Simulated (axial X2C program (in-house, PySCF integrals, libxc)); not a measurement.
# Photoelectron levels of TsH by EOM-IP-CCSD

Calculated with an axial X2C code built on PySCF integrals: two-component X2C with atomic mean-field Coulomb and Gaunt terms, Gaussian nuclei, basis Ts dyall-cv3z, H dyall-v3z with contracted cores.

R = 2.053 Å (1.045 times 1.965 Å, the PBE0 minimum at charge 0 for the lowest determinant).

Vertical ionisation energies of TsH to the states of TsH⁺:

```tsv
Ω of TsH⁺	vertical IE (eV)	above lowest (cm⁻¹)	ionised spinor	one-hole weight
3/2	7.876	0	99% Ts pπ	0.97
1/2	9.986	17016	54% H sσ, 21% Ts pπ, 20% Ts pσ	0.91
```

This point took 25 s on 1 thread of Arm Neoverse N1 (shared host).

Reference electrons by ω block (each with its −ω partner): 1/2: 31, 3/2: 18, 5/2: 8, 7/2: 2. 18 electrons of TsH correlated (inner shells frozen), 90 natural virtual spinors (a truncated set); levels can be off by some tenths of an eV. Roots sought by Ω: (1/2: 4, 3/2: 3, 5/2: 1); rows need 60 % one-particle weight and stop where some Ω has no more roots. Missing are any skipped roots, higher Ω and states of a further excitation; these come out far too high here and may in truth be low or lowest. T1 of the reference 0.013 (Lee–Taylor). Number of frozen shells: Ts 6 s, 5 p, 3 d, 2 f; H none.
